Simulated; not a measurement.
As4+, 29 electrons, occupied as [Ne] 3s2 3p5 3d10 4s2 (not the ground configuration).

All-electron calculation, non-relativistic Kohn-Sham, B86b exchange with PBE correlation, spin-unpolarised, spherical densities, point nucleus. Program: a radial shooting solver on a logarithmic mesh with Libxc functionals.

Energy parts (eV):
part                       energy
total                  -60605.870
kinetic                 60570.921
electron-nucleus      -143209.230
Hartree                 24234.160
exchange-correlation    -2201.722

Orbitals (lengths in bohr, moments of r in powers of bohr):
| orbital | occ. | eigenvalue (eV) | <r^4> |
|---|---|---|---|
| 1s | 2 | -11612.08 | 0.00002109 |
| 2s | 2 | -1513.267 | 0.004352 |
| 2p | 6 | -1360.721 | 0.003047 |
| 3s | 2 | -246.2622 | 0.2780 |
| 3p | 5 | -194.4145 | 0.3269 |
| 3d | 10 | -103.0665 | 0.5549 |
| 4s | 2 | -59.6497 | 13.77 |
| 4p | 0 | -47.3046 | 21.77 |
| 4d | 0 | -29.3229 | 65.84 |
| 5s | 0 | -25.3866 | 237.4 |

The highest occupied level is 4s at -59.650 eV. The electron density at the nucleus is 2.476e+04 e/bohr^3. Summed over all electrons, <r^2> = 14.57 bohr^2, which gives a Langevin (diamagnetic) susceptibility term of -11.5 x 10^-6 cm^3/mol. Virial ratio -V/T = 2.00058.

The run behind this needed 0.1 s (wall time) on one thread (processor not recorded).
